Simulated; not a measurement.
A set of 12 reactions (redistribution), with CCSD(T)/CBS values in kJ/mol:

```json
{"reaction": "`NC[SiH](N)O` + `N[SiH2]O[SiH](N)F` → `N[SiH2]O[SiH](N)O` + `NC[SiH](N)F`", "ΔE": "-3.2"}
{"reaction": "`F[CH2][GaH][F]` + `CC(C)[NH][AlH2]` → `CC(C)[NH][GaH][F]` + `F[CH2][AlH2]`", "ΔE": "45.8"}
{"reaction": "`[SiH3]B1C[SiH2]1` + `F[Si](F)(Cl)I` → `IB1C[SiH2]1` + `F[Si](F)([SiH3])Cl`", "ΔE": "8.3"}
{"reaction": "`[OH][In]([OH])[Cl]` + `[CH3][Y]([F])[F]` → `[CH3][In]([OH])[Cl]` + `[OH][Y]([F])[F]`", "ΔE": "-170.6"}
{"reaction": "`CO[SiH]1C=N1` + `[CH3][InH][CH2]Br` → `BrC[SiH]1C=N1` + `C[O][InH][CH3]`", "ΔE": "46.4"}
{"reaction": "`N[C@@H](F)[Si@@H](O)F` + `C[CH2][SnH3]` → `CC[SiH](O)F` + `N[CH](F)[SnH3]`", "ΔE": "-2.8"}
{"reaction": "`C[CH2][AlH][SH]` + `C[SiH](O)F` → `C[CH2][Al]([OH])[SH]` + `C[SiH2]F`", "ΔE": "-23.4"}
{"reaction": "`ClC[SiH2][SbH2]` + `C[CH]([AlH2])CO` → `OC[SiH2][SbH2]` + `C[CH]([AlH2])CCl`", "ΔE": "6.3"}
{"reaction": "`O[CH2][GeH2][SiH3]` + `OBB(O)F` → `O[B](F)[GeH2][SiH3]` + `OBCO`", "ΔE": "-54.3"}
{"reaction": "`[AlH2][O][GaH2]` + `OBC=S` → `O[BH][GaH2]` + `[AlH2][O]C=S`", "ΔE": "149.8"}
{"reaction": "`B[CH](C)[GeH3]` + `BC(C)Cl` → `B[CH](Cl)[GeH3]` + `BC(C)C`", "ΔE": "30.1"}
{"reaction": "`C[SiH](Cl)S[SiH2]Cl` + `[O]=[W]([F])(=[S])[Cl]` → `Cl[SiH2]S[SiH](Cl)Cl` + `[CH3][W](=[O])([F])=[S]`", "ΔE": "37.5"}
```

Program: an electronic-structure code. Geometries: PBE0-D4/def2-TZVP. ΔE: electronic, gas phase. CBS: MP2 limit from def2 TZ/QZ plus the TZ coupled-cluster correction, frozen cores. Functionals use def2-TZVPP. B3LYP here is the variant with VWN-RPA as its local correlation; programs differ in this. Elements past krypton have def2 core potentials. For Br, Ga, Ge, I, In, Sb, Sn, W, Y outer-core shells are correlated without core-valence functions, which leaves a few kJ/mol of doubt a bond. Scalar relativity is left out up to krypton. Each species was taken in one conformer, which may not be the lowest. Close contacts that the SMILES don't draw, and that count in the energies: Br···In 3.07 Å in `[CH3][InH][CH2]Br`; Cl···B 2.13 Å in `BC(C)Cl`.

(1) Give the mean, mean absolute and largest difference (level minus CCSD(T)/CBS, kJ/mol) for: PBE-D4, r2SCAN-D4, B3LYP-D4, ωB97X-V, ωB97M-V, PBE, PBE0, B3LYP, MP2/def2-TZVPP, CCSD/def2-TZVPP, HF/def2-QZVPP, MP2/def2-QZVPP, HF/CBS(def2), CCSD/CBS(def2). (Best estimate.)

The largest T1 diagnostic in the set is 0.023, for `[CH3][W](=[O])([F])=[S]` (customary mark 0.02).

CCSD(T)/CBS is a level of theory with its own doubt, and the functionals carry their triple-zeta basis error, so these figures describe this set and don't rank the functionals.

## Answers

(1) Computed: 
```csv
level,mean,mean absolute,largest
PBE-D4,-3.6,8.1,-31.5
r2SCAN-D4,-1.6,5.3,-17.1
B3LYP-D4,-2.1,3.7,-13.8
ωB97X-V,-1.7,2.6,-12.1
ωB97M-V,-0.6,2.7,-9.5
PBE,-3.4,8.3,-31.7
PBE0,-2.3,5.1,-24.2
B3LYP,-1.8,4.4,-13.9
MP2/def2-TZVPP,1.9,3.9,14.1
CCSD/def2-TZVPP,0.1,2.4,-4.6
HF/def2-QZVPP,0.8,7.0,-26.9
MP2/def2-QZVPP,1.7,3.5,12.8
HF/CBS(def2),0.8,7.1,-27.0
CCSD/CBS(def2),-0.3,1.8,-5.8
```

Wall-clock times of runs on species here (5 to 15 atoms): PBE-D4/def2-TZVPP single point (48 runs), 0.85 to 8.5 s each on 2 to 4 threads, plus one NVIDIA H100 GPU for 6 of the runs; B3LYP-D4/def2-TZVPP single point (48 runs), 1.4 to 15 s each on 2 to 4 threads, plus one NVIDIA H100 GPU for 6 of the runs; wB97X-V/def2-TZVPP single point (48 runs), 2.4 to 22 s each on 2 to 4 threads, plus one NVIDIA H100 GPU for 6 of the runs; MP2/def2-QZVPP single point (45 runs), 3.4 to 62 s each on 2 to 4 threads, plus one NVIDIA H100 GPU for 7 of the runs; PBE0-D4/def2-TZVP relaxation (48 runs), 6.5 s to 12 min each on 2 to 4 threads, plus one NVIDIA H100 GPU for 6 of the runs; PBE0-D4/def2-TZVP vibrational analysis (27 runs), 33 s to 6.4 min each on 2 to 4 threads, plus one NVIDIA H100 GPU for one of the runs. They ran on various AMD EPYC, Arm Neoverse and Intel Xeon processors (where recorded). Some hosts and some GPUs were shared, and the program was a development build.
